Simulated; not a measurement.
The numbers below are computed, except where a source is named.
Task: Rn26+, 60 electrons, occupied as [Kr] 4d10 4f14. Code: a radial shooting solver on a logarithmic mesh with Libxc functionals. Model: scalar-relativistic Kohn-Sham, PBEsol, spin-polarised, spherical densities, finite nucleus; Fermi nuclear charge, rms radius 5.6915 fm. Some entries of the table are withheld. Estimate them.

| orbital | occ. | eigenvalue (hartree) | <r> (bohr) | r(max) (bohr) |
|---|---|---|---|---|
| 1s | 2 | -3646.936 | 0.01505 | 0.009131 |
| 2s | 2 | -685.2970 | 0.06325 | 0.05343 |
| 2p | 6 | -585.4245 | 0.05798 | (1) |
| 3s | 2 | -186.9251 | 0.1630 | 0.1507 |
| 3p | 6 | -158.6486 | 0.1657 | 0.1518 |
| 3d | 10 | -131.5561 | 0.1503 | 0.1237 |
| 4s | 2 | -63.02539 | 0.3541 | 0.3363 |
| 4p | 6 | -53.66764 | 0.3772 | 0.3558 |
| 4d | 10 | -43.39212 | 0.3904 | 0.3589 |
| 4f | 14 | (2) | 0.3868 | 0.3143 |

Result: 
(1) 2p r(max) (bohr): 0.04489
(2) 4f eigenvalue (hartree): -32.20322

Timing: the calculation behind this took 0.19 s of wall time on one thread (processor not recorded).
